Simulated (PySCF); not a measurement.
Ligand exchange on a metal centre used in film growth or etching (W NH2-CH3). Gas-phase values, no solvent. One relaxed conformer stands for each flexible species; it need not be the lowest.

Calculation: B3LYP-D3(BJ)/def2-TZVP // r2SCAN-D4/def2-SVP (PySCF 2.14.0). All candidates: neutral, multiplicity 1. B3LYP has the VWN-RPA correlation part, as in Gaussian. 

* **LUMO**: -1.90 eV
* **HOMO**: -6.62 eV
* **HOMO–LUMO gap**: 4.72 eV

Q: Say which member has these values.
A. [W(CH3)6]
B. [W(NH2)5(CH3)]
C. [W(NH2)2(CH3)4]
D. [W(NH2)(CH3)5]

A: C, [W(NH2)2(CH3)4]. The others give [W(CH3)6]: -2.25 eV, -6.80 eV, 4.55 eV; [W(NH2)5(CH3)]: -1.61 eV, -6.08 eV, 4.47 eV; [W(NH2)(CH3)5]: -2.48 eV, -6.58 eV, 4.10 eV
